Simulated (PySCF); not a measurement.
Mg(OMe)(SiH3) (CH6MgOSi), SMILES [Mg]([SiH3])[O]C. Heavy atoms are numbered as in [Mg:1]([O:2][CH3:3])[SiH3:7]. Hydrogens are named by the atom that carries them.

Geometry optimised at B3LYP-D3(BJ)/def2-SVP. One conformer was computed; it need not be the lowest.

Computed with PBE/def2-TZVP in PySCF.

ESP charges are fitted to the potential on shells at 1.4 to 2.0 van der Waals radii. Atomic charges (e), one atom of each kind:

```
atom        ESP fit  Löwdin  Mulliken    IAO  meta-Löwdin
----------  -------  ------  --------  -----  -----------
Mg1            0.71       …      0.66   1.40         1.25
O2            -0.41   -0.14     -0.55  -1.03        -0.95
C3 (CH3)      -0.36   -0.43     -0.19  -0.19        -0.11
H on C3        0.12       …      0.10   0.11         0.09
Si7 (SiH3)    -0.32   -0.02     -0.17  -0.28        -0.31
H on Si7       0.01       …     -0.02  -0.08        -0.05
```

Q: Fill in the missing entries. (Estimate from the structure and the level; the computed values follow.)

A: 
- Mg1, Löwdin: 0.33
- H on C3, Löwdin: 0.10
- H on Si7, Löwdin: -0.01
